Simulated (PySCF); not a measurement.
**Heteronuclear NMR**

Structure with atom numbers: `[CH2:1]=[C:2]([CH3:3])[Si:4]([NH2:5])([NH2:6])[C:7]#[N:8]`. Each H is labelled by its parent atom. Ha(C1) is cis to C3; Hb(C1) is trans to C3.

[PySCF: structure optimised with GFN2-xTB; σ from GIAO-PBE0/pcSseg-1; non-relativistic; equivalent nuclei averaged; one computed conformer; in vacuum]

Problem. What are the 29Si shifts?

Solution. 
| atoms | environment | σ (ppm) | δ (ppm) |
| --- | --- | --- | --- |
| Si4 | silicon bonded to 2 C, 2 N | 390.9 | -41.3 |

Shieldings were converted by a linear fit to measured shifts: 29Si: δ = 279.94 − 0.822σ (rms 8.9 ppm, 72 shifts, 25.8 ppm with the 6 outliers that the fit left out vs TMS, solution or neat liquid). A few per cent of atoms miss by over 2 rms, more outside the fitted compound classes.

On a 600 MHz spectrometer 29Si resonates near 119.2 MHz, so 1 ppm is 119.2 Hz.

Problem. Where does 15N resonate?

Solution. 
| atoms | environment | σ (ppm) | δ (ppm) |
| --- | --- | --- | --- |
| N8 | nitrile nitrogen | -82.8 | -71.8 |
| N5/N6 | nitrogen bonded to Si, 2 H | 244.2 | -373.1 |

Shieldings were converted by a linear fit to measured shifts: 15N (scatter 6.3 ppm rms vs CH3NO2, solution or neat liquid). Occasional misses reach two or three times the rms, and more in compound classes unlike the fitted ones.

On a 400 MHz spectrometer 15N resonates near 40.5 MHz, so 1 ppm is 40.5 Hz.

The PBE0/pcSseg-1 NMR shielding run behind this (17 atoms in its input) took 52 s of wall time on one thread (processor not recorded).
